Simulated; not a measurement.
Relaxation of FGaH₅NO (9 atoms, charge 0, multiplicity 1), to a largest force component of 0.03 eV/Å in at most 50 steps.

All numbers below come from RKS B3LYP-D4/def2-SVP.

```xyz
9
Properties=species:S:1:pos:R:3:forces:R:3
Ga 0.023 0.404 -0.505 0.09 -1.09 -0.21
O -0.017 0.066 2.454 0.01 0.72 -0.52
H -0.952 -0.096 2.644 0.00 -0.01 0.01
N 1.679 0.072 -1.149 0.05 -0.01 -0.02
H 1.954 -0.800 -1.589 -0.02 0.01 0.01
H 2.484 0.633 -0.890 -0.04 -0.01 0.00
H -1.297 -0.368 -0.747 -0.01 -0.01 -0.01
F -0.062 1.938 0.312 -0.07 1.03 0.64
H 0.000 1.025 2.221 -0.01 -0.64 0.09
```

Q: Where does it end, and by what steps?

A: The run converged. After 6 steps the energy has fallen by 0.315 eV; O2 moved furthest, 0.51 Å. Joined: Ga1–O2 (2.98 → 2.21 Å).

```
step  energy less start (eV)  largest force component (eV/Å)  accepted
   0                  0.0000                           1.090       yes
   1                 -0.1127                           0.849       yes
   2                 -0.2400                           0.893       yes
   3                 -0.2914                           0.718       yes
   4                 -0.3099                           0.391       yes
   5                 -0.3139                           0.129       yes
   6                 -0.3145                           0.027       yes
```

```xyz
9
Properties=species:S:1:pos:R:3
Ga -0.008 0.380 -0.235
O 0.090 0.096 1.957
H -0.739 -0.247 2.322
N 1.617 0.053 -0.979
H 1.870 -0.831 -1.405
H 2.436 0.606 -0.751
H -1.353 -0.336 -0.561
F -0.116 2.079 0.387
H 0.016 1.073 2.014
```

Run time: 24 s on 2 threads of Intel(R) Xeon(R) Platinum 8259CL CPU @ 2.50GHz (Skylake/Cascade Lake), on a shared host, peak memory 0.23 GiB.
